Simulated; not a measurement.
Species: Cu. Configuration: [Ar] 3d10 4s1. Calculated with a radial shooting solver on a logarithmic mesh with Libxc functionals: non-relativistic Kohn-Sham, PBE, spin-unpolarised, spherical densities, point nucleus.

Radial electron density D(r) = 4 pi r^2 rho(r):

| r (bohr) | D(r) (e/bohr) |
|---|---|
| 0.00596 | 5.257 |
| 0.007886 | 8.231 |
| 0.01043 | 12.44 |
| 0.0137 | 17.75 |
| 0.01812 | 24.10 |
| 0.02379 | 30.07 |
| 0.03147 | 34.23 |
| 0.04131 | 34.71 |
| 0.05466 | 31.61 |
| 0.07174 | 28.21 |
| 0.09492 | 29.13 |
| 0.1246 | 35.21 |
| 0.1649 | 39.94 |
| 0.2164 | 35.13 |
| 0.2863 | 23.45 |
| 0.3788 | 17.70 |
| 0.4972 | 20.80 |
| 0.6579 | 22.14 |
| 0.8636 | 16.28 |
| 1.143 | 8.466 |
| 1.5 | 3.798 |
| 1.984 | 1.733 |
| 2.605 | 0.8723 |
| 3.446 | 0.3966 |
| 4.524 | 0.1441 |
| 5.985 | 0.03397 |
| 7.856 | 0.004735 |
| 10.39 | 0.0002838 |

D(r) has 3 maxima, at r = 0.0372, 0.168, 0.602 bohr, and minima at 0.0796, 0.379 bohr, inside which lie 2.11, 10.85 electrons.

Time and hardware: the run behind this took 0.09 s of wall time on one thread (processor not recorded).
